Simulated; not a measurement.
`OC[CH2][SnH3]` + `N[SiH](O)F` → `N[SiH](F)[O][SnH3]` + `CCO`  (ligand exchange at the Sn–C bond)

Computed with an electronic-structure code on PBE0-D4/def2-TZVP structures; ΔE is electronic, products minus reactants. CBS: MP2 limit from def2 TZ/QZ plus the TZ coupled-cluster correction, frozen cores. This one scheme is used for every species. DFT in def2-TZVPP. Elements past krypton have def2 core potentials. For Sn outer-core shells are correlated without core-valence functions, which leaves a few kJ/mol of doubt a bond. Each species was taken in one conformer, which may not be the lowest.

`OC[CH2][SnH3]`:

Cartesian coordinates in Å:
```
O -1.514 1.100 1.558
C -0.334 0.517 1.034
C -0.620 0.051 -0.371
Sn 1.079 -0.865 -1.312
H -1.337 1.399 2.454
H -0.016 -0.332 1.657
H 0.487 1.248 1.030
H -0.935 0.895 -0.989
H -1.436 -0.676 -0.366
H 1.578 -2.233 -0.415
H 0.669 -1.352 -2.896
H 2.378 0.246 -1.384
```

`N[SiH](O)F`:

```xyz
8

N     0.972    0.532    0.423
Si   -0.227   -0.268   -0.477
O    -1.430   -0.779    0.493
F    -0.715    0.819   -1.538
H     1.550    1.236   -0.006
H     1.437    0.085    1.195
H     0.164   -1.466   -1.242
H    -1.752   -0.159    1.151
```

`N[SiH](F)[O][SnH3]`:

Cartesian coordinates in Å:
```
N 1.620 0.233 -0.495
Si 0.177 1.110 -0.768
F 0.291 2.350 0.235
O -1.098 0.182 -0.448
Sn -1.272 -1.180 0.975
H 1.840 -0.578 -1.050
H 2.457 0.724 -0.223
H -0.008 1.683 -2.117
H -0.436 -2.558 0.423
H -0.621 -0.534 2.408
H -2.952 -1.431 1.059
```

`CCO`:

```xyz
9

C     0.666    0.623    0.042
C    -0.221   -0.545   -0.329
O    -1.086   -0.932    0.718
H     1.355    0.862   -0.773
H     1.252    0.393    0.935
H     0.072    1.519    0.245
H     0.386   -1.427   -0.547
H    -0.790   -0.314   -1.241
H    -1.634   -0.178    0.950
```

(1) Is it downhill or uphill in electronic energy at CCSD(T)/CBS, and by how much? (Best estimate.)

(2) What do these levels give: PBE-D4, PBE0-D4, ωB97X-V, ωB97M-V, B2PLYP, CCSD/def2-TZVPP, CCSD(T)/def2-TZVPP, MP2/def2-QZVPP, SCS-MP2/def2-QZVPP, HF/CBS(def2), MP2/CBS(def2), CCSD/CBS(def2)? (Estimate.)

Largest T1 diagnostic among the species: 0.013.

Answers

(1) The calculation gave: Downhill: ΔE = -0.64 eV.

(2) The calculation gave: PBE-D4 -0.59, PBE0-D4 -0.60, ωB97X-V -0.68, ωB97M-V -0.64, B2PLYP -0.67, CCSD/def2-TZVPP -0.63, CCSD(T)/def2-TZVPP -0.62, MP2/def2-QZVPP -0.60, SCS-MP2/def2-QZVPP -0.67, HF/CBS(def2) -0.82, MP2/CBS(def2) -0.60, CCSD/CBS(def2) -0.65 eV.

In def2-TZVPP, CCSD(T) changes the Hartree–Fock value by +0.18 eV (the triples alone add +0.01 eV) and MP2 changes it by +0.22 eV.

Wall-clock times of runs on species here (8 to 12 atoms): PBE0-D4/def2-TZVPP single point (4 runs), 2.2 to 6 s each on 2 to 4 threads; wB97X-V/def2-TZVPP single point (4 runs), 5.5 to 13 s each on 2 to 4 threads; wB97M-V/def2-TZVPP single point (4 runs), 6.5 to 18 s each on 2 to 4 threads; CCSD(T)/def2-QZVPP single point, 13 s on one NVIDIA H100 GPU, with 2 threads; CCSD(T)/def2-TZVPP single point (4 runs), 3.2 s to 2.9 min each on 2 to 4 threads, plus one NVIDIA H100 GPU for 2 of the runs; PBE0-D4/def2-TZVP vibrational analysis (2 runs), 63 to 80 s each on 2 threads. They ran on AMD EPYC 7R13 or Arm Neoverse V2 (where recorded). Some hosts and some GPUs were shared, and the program was a development build.
